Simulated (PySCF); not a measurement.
C2H5ClMg (SMILES C[CH2][Mg][Cl]), singlet, at a GFN2-xTB geometry (such geometries of metal compounds can be far from the true shape).

The PySCF input:
```python
from pyscf import gto, scf, solvent

mol = gto.M(
    atom='''
Mg    0.574566   -0.460035    0.749933
Cl    0.368747    1.691822    0.657781
C    -0.364057   -1.786980   -0.600472
C    -1.079242   -0.924923   -1.624034
H    -1.080624   -2.422447   -0.077807
H     0.368321   -2.427754   -1.093202
H    -0.370824   -0.294810   -2.167807
H    -1.815668   -0.276680   -1.142260
H    -1.604892   -1.547437   -2.353367
''',
    basis='6-31g*',
    charge=0,
    spin=0,
    verbose=4,
)

mf = scf.RHF(mol)
mf = mf.PCM()
mf.with_solvent.method = 'SS(V)PE'
mf.with_solvent.eps = 46.826
mf.kernel()
```

Task: Estimate the Mulliken (on the basis functions themselves) charges in atom order that HF/6-31G*, SS(V)PE(dimethylsulfoxide) (PySCF) returns for this input.

Result: Mg1 0.90, Cl2 -0.52, C3 -0.65, C4 -0.47, H5 0.14, H6 0.14, H7 0.16, H8 0.16, H9 0.14

Task: Give the HOMO-LUMO gap at the level HF/6-31G*, SS(V)PE(dimethylsulfoxide).

Result: 10.28 eV

Task: What number of basis functions does HF/6-31G*, SS(V)PE(dimethylsulfoxide) give?

Result: 74

Task: What nuclear repulsion energy does HF/6-31G*, SS(V)PE(dimethylsulfoxide) give?

Result: 167.9344 Eh

Task: What is the computed total energy (HF/6-31G*, SS(V)PE(dimethylsulfoxide))?

Result: -737.798708 Ha

Task: Predict the HOMO energy from HF/6-31G*, SS(V)PE(dimethylsulfoxide).

Result: -8.72 eV
